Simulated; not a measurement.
Values are calculated unless marked as measured or tabulated.
All-electron atom: the cerium ion Ce+ in [Kr] 4d10 4f1 5s1 5p6 5d2 6p1 (not the ground configuration). Level of theory: Dirac Kohn-Sham, exchange-only B88, spin-unpolarised, spherical densities, finite nucleus; open shells fill j = l - 1/2 first; Fermi nuclear charge, rms radius 4.8771 fm (a radial shooting solver on a logarithmic mesh with Libxc functionals).

Normalised radial functions P(r) = r R(r) (large component), r in bohr:

```
   r/bohr * 5p3/2, o 4f5/2 (the largest magnitude, 0.958, reaches the edge; | marks zero, & curves that meet)
 0.004084                             &
  0.00558                             &
 0.007623                             o*
  0.01033                             o*
  0.01411                             o *
  0.01928                             o *
  0.02634                             o   *
  0.03599                             o    *
  0.04877                             o     *
  0.06663                             o    *
  0.09103                             |o *
   0.1244                           * | o
   0.1685                      *      |    o
   0.2303                     *       |        o
   0.3146                            *|              o
   0.4297                             |         *           o
   0.5871                             |           *              o
   0.7957                             |*                         o
    1.087             *               |                      o
    1.485    *                        |                o
    2.029        *                    |         o
    2.772                   *         |    o
    3.756                          *  | o
    5.132                            *o
    7.011                             &
    9.578                             &
    13.08                             &
```

5p3/2: eigenvalue -30.098 eV, 3 radial nodes at r = 0.109, 0.322, 0.816 bohr, <r> = 1.75 bohr, 90 % of the charge inside 2.55 bohr. 4f5/2: eigenvalue -14.391 eV, 0 radial nodes, <r> = 1.05 bohr, 90 % of the charge inside 1.79 bohr.

The calculation behind this needed 0.21 s (wall time) on one thread (processor not recorded).
